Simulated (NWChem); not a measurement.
System: Al$_{2}$H$_{6}$O$_{6}$; SMILES of its parts [Al]([OH])([OH])[OH].[OH][Al]([OH])[OH]

```xyz
14

Al     0.0007     1.4128     0.0020
Al    -0.0007    -1.4128    -0.0020
O     -0.1401    -0.0062     1.2073
H     -0.8020    -0.0181     1.9123
O      1.5225     2.2071     0.0729
H      1.5331     3.1689     0.1464
O     -1.4178     2.3828    -0.0508
H     -2.2222     2.0814    -0.4889
O      0.1401     0.0062    -1.2073
H      0.8020     0.0181    -1.9123
O      1.4178    -2.3828     0.0508
H      2.2222    -2.0814     0.4889
O     -1.5225    -2.2071    -0.0729
H     -1.5331    -3.1689    -0.1464
```
Atoms are numbered in this order, from 1.

Program: NWChem. Pople sets run with spherical d functions. Geometry: optimised at B3LYP/6-31G* (spherical d). Ions are spin-unrestricted doublets at the neutral geometry; other ion states weren't tried.

Question: Predict the results for PBE/6-31+G*. Quantities: vertical ionisation energy, ΔSCF (eV); −ε(HOMO) (eV).

Answer: 
```
Item                                   Result
-------------------------------------  ------
vertical ionisation energy, ΔSCF (eV)    9.40
−ε(HOMO) (eV)                            6.85
```
